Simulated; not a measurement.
`CC[O][InH][CH3]` + `[PH2][GaH2]` → `[CH3][InH][PH2]` + `CC[O][GaH2]`  (redistribution)

Isolated molecules relaxed with PBE0-D4/def2-TZVP; ΔE leaves out vibrations. CBS: MP2 limit from def2 TZ/QZ plus the TZ coupled-cluster correction, frozen cores. Functionals use def2-TZVPP. def2 core potentials past Kr. For Ga, In outer-core shells are correlated without core-valence functions, which leaves a few kJ/mol of doubt a bond. Scalar relativity is left out up to krypton. Each species was taken in one conformer, which may not be the lowest.

`CC[O][InH][CH3]`:

```xyz
14

C     0.851    1.685   -0.490
C     1.057    0.294   -1.056
O    -0.131   -0.267   -1.535
In   -1.480   -1.139   -0.343
C    -0.865   -1.263    1.704
H     0.388    2.333   -1.238
H     1.801    2.133   -0.183
H     0.195    1.655    0.387
H     1.769    0.347   -1.892
H     1.536   -0.338   -0.288
H    -2.841   -1.614   -1.259
H     0.218   -1.166    1.772
H    -1.174   -2.209    2.150
H    -1.324   -0.450    2.271
```

`[PH2][GaH2]`:

Cartesian coordinates in Å:
```
P -0.040 -1.314 -0.470
Ga 0.448 0.880 0.060
H -1.383 -1.064 -0.851
H -0.349 -1.706 0.858
H 1.336 1.183 1.316
H -0.012 2.020 -0.914
```

`[CH3][InH][PH2]`:

Cartesian coordinates in Å:
```
C -0.077 1.673 -0.342
In 0.643 -0.175 0.496
P -0.043 -2.343 -0.543
H 0.742 2.386 -0.451
H -0.548 1.511 -1.311
H -0.814 2.111 0.336
H 1.762 -0.224 1.815
H -0.265 -2.988 0.703
H -1.400 -1.951 -0.704
```

`CC[O][GaH2]`:

Z-matrix (Å, degrees):
```
C
C 1 1.512
H 1 1.093 2 110.0
H 1 1.094 2 111.5 3 119.6
H 1 1.094 2 111.5 3 -119.6
O 2 1.403 1 115.5 3 -180.0
H 2 1.098 1 109.3 3 -58.0
H 2 1.098 1 109.3 3 58.1
Ga 6 1.780 2 131.5 1 0.0
H 9 1.561 6 120.8 2 -0.0
H 9 1.557 6 111.0 2 -179.9
```

```
        level  ΔE (kcal/mol)
       B97M-V           -6.2
MP2/CBS(def2)           -6.6
```

Task: What does CCSD(T)/CBS give? (Best estimate.)

Result: The calculation gave: -6.0 kcal/mol. The listed levels differ from it by -0.2, -0.6 kcal/mol.

Largest T1 diagnostic among the species: 0.015.

From BLYP to BHLYP (50 % exact exchange), in def2-TZVPP and without D4, ΔE moves by −1.5 kcal/mol. Leaving LDA and LC-ωPBE aside and taking each functional with its dispersion term where it has one, the values, not all of them listed here, spread over 1.9 kcal/mol, from PBE-QIDH to revPBE-D4. LDA lies −1.2 kcal/mol from PBE without D4.

CCSD(T)/CBS has its own doubt, a few kJ/mol and more with outer-core shells, so smaller differences from it don't rank the levels.

Wall-clock times of runs on species here (6 to 14 atoms): revPBE-D4/def2-TZVPP single point (4 runs), 1.9 to 2.6 s each on 2 to 4 threads, plus one NVIDIA H100 GPU for one of the runs; LC-wPBE/def2-TZVPP single point (4 runs), 2.1 to 2.9 s each on 2 to 4 threads, plus one NVIDIA H100 GPU for one of the runs; PBE0-D4/def2-TZVP relaxation (4 runs), 26 to 44 s each on 2 to 4 threads, plus one NVIDIA H100 GPU for one of the runs; PBE0-D4/def2-TZVP vibrational analysis (4 runs), 67 s to 2.6 min each on 2 to 4 threads, plus one NVIDIA H100 GPU for one of the runs. They ran on various AMD EPYC and Arm Neoverse processors (where recorded). Some hosts and some GPUs were shared, and the program was a development build.
